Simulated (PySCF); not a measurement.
Excitations are Tamm–Dancoff values on a coarser integration grid. The basis has no diffuse functions, so Rydberg states are missing or too high.

Z-matrix (Å, degrees):
```
C
H 1 1.0900
S 1 1.8283 2 103.62
H 3 1.3428 1 95.99 2 -179.96
S 1 1.8283 2 103.62 3 -120.00
H 5 1.3428 1 95.99 2 179.96
S 1 1.8283 2 103.62 3 120.00
H 7 1.3428 1 96.00 2 -180.00
```
Charge 0, spin multiplicity 1.

Problem. What is the computed T1 excitation (TDA), S1 excitation (TDA), HOMO, S1–T1 gap (TDA) and LUMO (ωB97X-D3(BJ)/def2-TZVP // B3LYP-D3(BJ)/def2-TZVP (PySCF 2.14.0))?

Solution. 
The T1 excitation (TDA) is 4.19 eV and the S1 excitation (TDA) is 4.62 eV. The HOMO comes out as -8.99 eV and the S1–T1 gap (TDA) is 0.43 eV. The LUMO is 1.14 eV.
